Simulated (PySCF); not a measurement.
C₃H₃FO₂. Atoms are numbered in the order given.

```xyz
9

F     -0.0781    -2.0358     0.0000
C      0.0669    -0.7337     0.0000
C      1.1522     0.0393     0.0000
O      0.7517     1.3702     0.0000
C     -0.6695     1.3539     0.0000
O     -1.0877    -0.0151     0.0000
H      2.2127    -0.1855     0.0000
H     -1.0595     1.8551     0.9062
H     -1.0595     1.8551    -0.9062
```
Charge 0, spin multiplicity 1.

Geometry optimised at B3LYP-D3(BJ)/def2-SVP. The geometry has at least one imaginary mode, so it is a saddle point at that level. Other conformers were not sampled.

Computed with M06-2X/def2-TZVP run with PySCF.

ESP charges are fitted to the potential on shells at 1.4 to 2.0 van der Waals radii. Atomic charges (e):

| atom | meta-Löwdin | Mulliken | ESP fit | IAO | Löwdin |
|---|---|---|---|---|---|
| F1 | -0.23 | -0.17 | -0.17 | -0.24 | 0.23 |
| C2 | 0.43 | 0.28 | 0.42 | 0.45 | -0.45 |
| C3 | -0.06 | -0.08 | -0.29 | -0.09 | -0.27 |
| O4 | -0.37 | -0.29 | -0.24 | -0.38 | 0.18 |
| C5 | 0.22 | 0.13 | 0.15 | 0.17 | -0.29 |
| O6 | -0.37 | -0.28 | -0.30 | -0.38 | 0.22 |
| H7 | 0.16 | 0.17 | 0.22 | 0.19 | 0.14 |
| H8 | 0.12 | 0.12 | 0.10 | 0.15 | 0.12 |
| H9 | 0.12 | 0.12 | 0.10 | 0.15 | 0.12 |

Computed Mayer and Wiberg (Löwdin basis) orders of the bonds:
```json
[
 {"bond": "F1–C2", "Mayer": "1.10", "Wiberg": "1.82"},
 {"bond": "C2–C3", "Mayer": "1.87", "Wiberg": "1.96"},
 {"bond": "C3–O4", "Mayer": "0.96", "Wiberg": "1.48"},
 {"bond": "O4–C5", "Mayer": "0.98", "Wiberg": "1.44"},
 {"bond": "C2–O6", "Mayer": "1.07", "Wiberg": "1.55"},
 {"bond": "C5–O6", "Mayer": "0.95", "Wiberg": "1.38"},
 {"bond": "C3–H7", "Mayer": "0.95", "Wiberg": "0.87"},
 {"bond": "C5–H8", "Mayer": "0.96", "Wiberg": "0.91"},
 {"bond": "C5–H9", "Mayer": "0.96", "Wiberg": "0.91"}
]
```
